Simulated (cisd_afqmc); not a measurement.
Input (AFQMC/CISD/cc-pVTZ; cisd_afqmc is a phaseless AFQMC code with CISD trial states that reads the integrals written by the unnamed code):

Unnamed-code input:
```python
import cisd_afqmc

open("ham.yaml", "w").write("""\
crystal:
  periodic: [false, false, false]
  atoms:
    - {symbol: N, position_ang: [0.51047059, 0.22185294, 0.50523529]}
    - {symbol: N, position_ang: [-0.32562941, -0.15374706, -0.47336471]}
    - {symbol: H, position_ang: [-0.08652941, 0.64365294, 1.22863529]}
    - {symbol: H, position_ang: [-1.30302941, -0.36574706, -0.27616471]}
    - {symbol: H, position_ang: [0.09567059, -0.75464706, -1.17556471]}
basis:
  gaussian:
    orbitals: cc-pVTZ
magnetization: {spin_polarized: true, initial_magnetization: 1}
correlation: {method: ccsd, electrons: outside_noble_gas, hamiltonian_folder: ham}
""")
rep = cisd_afqmc.dft("ham.yaml")
e_ccsd = rep["correlation"]["coupled_cluster"]["energy"]["hartree"]
out = cisd_afqmc.run("ham", e_ccsd, trial="CISD", walkers=1000, populations=1, threads=12, dt=0.005, steps=40, early=24, settle=10, least=100,
    cut=5e-5, rank_cut=2e-4, target=0.0004, seconds=1000, seed=4, memory=62639, gpu=True)
```

Output:

```
orbitals 100, occupied [7, 6], factors 520 of 593, rank of the doubles 496 of 1215
E(HF) = -110.620222
E(CCSD) on the cut factors = -111.041720, shift to the whole factors -0.000009
Energy of the trial state on the determinant = -111.041709
  tau behind 7.2 of longer steps, mean of the populations' last blocks
   2.0  -111.05926
   4.0  -111.05941
   6.0  -111.05842
   8.0  -111.05734
  10.0  -111.05824
  12.0  -111.05825
  14.0  -111.05826
  16.0  -111.05887
  18.0  -111.05693
  20.0  -111.05976
  22.0  -111.05742
blocks 100 (0 outliers left out), error by blocks joined: 1: 0.00019, 2: 0.00023, 4: 0.00029, 8: 0.00031
E(AFQMC/CISD) = -111.05829 +/- 0.00031
```
